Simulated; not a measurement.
Fr+, configuration [Rn]. All-electron calculation, scalar-relativistic Kohn-Sham, OLYP, spin-polarised, spherical densities, point nucleus. Program: a radial shooting solver on a logarithmic mesh with Libxc functionals.

Unscreened Slater integrals over Kohn-Sham orbitals (cm^-1). They are taken over the spin-up orbitals.

F0(6p,6p): 88889
F2(6p,6p): 48313
F0(6p,6s): 98174
G1(6p,6s): 60587
F0(6p,5d): 109520
F2(6p,5d): 34856
G1(6p,5d): 11256
G3(6p,5d): 10248
F0(6p,5p): 111990
F2(6p,5p): 28498
G0(6p,5p): 4757.0
G2(6p,5p): 6504.4
F0(6s,6s): 112480
F0(6s,5d): 133080
G2(6s,5d): 24447
F0(6s,5p): 137460
G1(6s,5p): 11252
F0(5d,5d): 191550
F2(5d,5d): 101300
F4(5d,5d): 68518
F0(5d,5p): 208780
F2(5d,5p): 108110
G1(5d,5p): 133760
G3(5d,5p): 83997
F0(5p,5p): 232820
F2(5p,5p): 125810

Run time: the calculation behind this took 0.36 s (wall time) on one thread (processor not recorded).
